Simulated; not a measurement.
Results of a calculation; reference values are marked as such.
Fractional charge and spin in the 7s shell of livermorium: the spin-up occupation runs from 0 to 1 and the spin-down occupation from 0 to 1; the fullest corner is Lv, [Rn] 5f14 6d10 7p(up 2, down 2) 7s(up 1, down 1). Code: a radial shooting solver on a logarithmic mesh with Libxc functionals. Model: scalar-relativistic Kohn-Sham, PBE, spin-polarised, spherical densities, finite nucleus; Fermi nuclear charge, rms radius of each element as measured or else 0.836 A^(1/3) + 0.57 fm. Energy (eV) minus the two flat planes that join the four corners (they meet along the diagonal where the two added fractions sum to one electron); zero is where a piecewise linear energy would lie.

\begin{tabular}{lrrr}
down \ up & 0 & 0.5 & 1 \\ \hline
0 & 0.000 & -1.225 & 0.000 \\
0.5 & -1.225 & 0.176 & -1.108 \\
1 & 0.000 & -1.108 & 0.000 \\
\end{tabular}

Corners above the fullest one (they belong to Lv+ and the next ion): (up 1, down 0) 25.802 eV, (up 0, down 1) 25.802 eV, (up 0, down 0) 61.667 eV. With half an added electron in each spin the energy lies 0.176 eV from the planes, and with half an added electron in spin up alone -1.225 eV. The planes are only a guide here: the flat-plane condition holds for ground states with one frontier orbital, while this shell lies below other occupied shells, so the corners above the fullest one are inner-hole states and not the ground states of those ions.

Time and hardware: 6 timed runs behind this took 0.56 to 0.67 s of wall time each (median 0.6 s), on one thread of Intel Xeon Platinum 8259CL. The hosts were shared with other jobs, which can slow a run.
